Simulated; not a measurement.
Values are calculated unless marked as measured or tabulated.
Species: Ge V. Configuration: [Ne] 3s1 3p6 3d10 4f1 (not the ground configuration). Code: a radial shooting solver on a logarithmic mesh with Libxc functionals. Model: Dirac Kohn-Sham, PBE, spin-unpolarised, spherical densities, finite nucleus; open shells fill j = l - 1/2 first; Fermi nuclear charge, rms radius 4.0742 fm.

Normalised radial functions P(r) = r R(r) (large component), r in bohr:

r	3d3/2
0.004207	0.0000
0.005566	0.0001
0.007364	0.0002
0.009822	0.0005
0.013	0.0010
0.0172	0.0021
0.02275	0.0046
0.0301	0.0097
0.04015	0.0206
0.05312	0.0416
0.07029	0.0812
0.093	0.1517
0.1231	0.2681
0.1628	0.4420
0.2172	0.6770
0.2873	0.9256
0.3802	1.1265
0.503	1.1995
0.6656	1.1007
0.8806	0.8596
1.175	0.5491
1.554	0.2808
2.056	0.1053
2.721	0.0262
3.6	0.0038
4.763	0.0003
6.353	0.0000
8.405	0.0000
11.12	0.0000

3d3/2: eigenvalue -96.727 eV, 0 radial nodes, <r> = 0.680 bohr, 90 % of the charge inside 1.13 bohr.

The calculation behind this took 0.15 s on one thread (processor not recorded).
